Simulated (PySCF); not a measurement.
AlCl2H3O, neutral, multiplicity 1. Atoms are numbered in the order given.

```xyz
7

Al    -0.7013    -0.0783     0.0000
H     -2.2517    -0.3282     0.0000
Cl     0.2369     0.5818     1.8048
Cl     0.2369     0.5818    -1.8048
O      0.2162    -1.8372     0.0000
H      0.7925    -1.8693     0.7815
H      0.7925    -1.8693    -0.7815
```

Geometry: PBE0-D3(BJ)/def2-SVP.

Computed with KT2/pcSseg-1 (PySCF).

GIAO shieldings, no solvent; atoms alike by connectivity are averaged. δ = σ(ref) − σ: ¹H against TMS (σ = 31.47 ppm); ³⁵Cl against HCl (σ = 945.4 ppm); ¹⁷O against H2O (σ = 330.4 ppm), references at their B3LYP-D3(BJ)/def2-TZVP geometries, non-relativistic (without spin–orbit terms, shifts of atoms bonded to Cl or Br come out too high).

```json
[
 {"atoms": "H2", "nucleus": "¹H", "count": "1", "δ (ppm)": "4.76"},
 {"atoms": "H6, H7", "nucleus": "¹H", "count": "2", "δ (ppm)": "3.43"},
 {"atoms": "Cl3, Cl4", "nucleus": "³⁵Cl", "count": "2", "δ (ppm)": "…"},
 {"atoms": "O5", "nucleus": "¹⁷O", "count": "1", "δ (ppm)": "…"}
]
```

Problem. What belongs in the gaps? (An estimate is asked for; the answer gives what the named calculation found.)

Solution. 
- Cl3, Cl4, δ (ppm): 36.8
- O5, δ (ppm): 72.5
